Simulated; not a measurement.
Reaction (ligand exchange at the Si–N bond): `O/C=N/[SiH2]Cl` + HBr → `Cl[SiH2]Br` + `N=CO`

Calculated with an electronic-structure code (gas phase, PBE0-D4/def2-TZVP geometries, no zero-point term in ΔE). CBS: MP2 limit from def2 TZ/QZ plus the TZ coupled-cluster correction, frozen cores. This one scheme is used for every species. DFT in def2-TZVPP. For Br outer-core shells are correlated without core-valence functions, which leaves a few kJ/mol of doubt a bond. Scalar relativity is left out up to krypton. Each species was taken in one conformer, which may not be the lowest.

`O/C=N/[SiH2]Cl`:

Z-matrix (Å, degrees):
```
Si
Cl 1 2.069
N 1 1.707 2 112.5
H 1 1.478 2 107.2 3 -120.2
H 1 1.478 2 107.2 3 120.2
C 3 1.256 1 128.3 2 -0.0
O 6 1.331 3 123.3 1 -180.0
H 6 1.094 3 126.4 1 -0.0
H 7 0.969 6 107.1 3 0.0
```

HBr:

Cartesian coordinates in Å:
```
Br 0.613 0.068 -0.353
H -0.613 -0.068 0.353
```

`Cl[SiH2]Br`:

Z-matrix (Å, degrees):
```
Si
Cl 1 2.041
Br 1 2.206 2 110.4
H 1 1.476 2 108.5 3 -118.6
H 1 1.476 2 108.5 3 118.6
```

`N=CO`:

Cartesian coordinates in Å:
```
N 0.708 0.758 -0.009
C -0.288 -0.001 0.114
O -0.284 -1.258 -0.338
H 0.526 1.673 0.390
H -1.248 0.235 0.578
H 0.587 -1.407 -0.735
```

| level | ΔE (kcal/mol) | difference from CCSD(T)/CBS |
| --- | --- | --- |
| PBE-D4 | -6.9 | 0.1 |
| r2SCAN-D4 | -6.3 | 0.7 |
| ωB97M-V | -6.4 | 0.6 |
| B2PLYP | -6.0 | 1.0 |
| PBE0 | -7.5 | -0.5 |
| HF/def2-TZVPP | -6.4 | 0.6 |
| MP2/def2-TZVPP | -6.1 | 0.9 |
| CCSD(T)/def2-TZVPP | -5.8 | 1.2 |
| MP2/def2-QZVPP | -6.7 | 0.3 |
| SCS-MP2/def2-QZVPP | -6.6 | 0.4 |
| CCSD(T)/CBS | -7.0 | 0 |

Largest T1 diagnostic among the species: 0.014.

The D4 term adds +0.8 kcal/mol with B3LYP and +0.5 kcal/mol with PBE0; it sums over pairs of atoms, weighted by their polarisabilities, and B3LYP, whose exchange is more repulsive, gets the larger term.

B3LYP here is the variant with VWN-RPA as its local correlation; programs differ in this.

CCSD(T)/CBS has its own doubt, a few kJ/mol and more with outer-core shells, so smaller differences from it don't rank the levels.

Wall-clock times of runs on species here (2 to 9 atoms): PBE-D4/def2-TZVPP single point (4 runs), 0.55 to 2 s each on 2 to 4 threads; r2SCAN-D4/def2-TZVPP single point (4 runs), 1.1 to 3.9 s each on 2 to 4 threads; wB97M-V/def2-TZVPP single point (4 runs), 1.5 to 8 s each on 2 to 4 threads; CCSD(T)/def2-TZVPP single point (4 runs), 0.89 to 58 s each on 2 to 4 threads; MP2/def2-QZVPP single point (2 runs), 11 to 13 s each on 2 to 4 threads; CCSD(T)/def2-QZVPP single point (2 runs), 6.5 s to 9.2 min each on 2 threads. They ran on various AMD EPYC, Arm Neoverse and Intel Xeon processors (where recorded). Some hosts were shared with other jobs. The program was a development build.
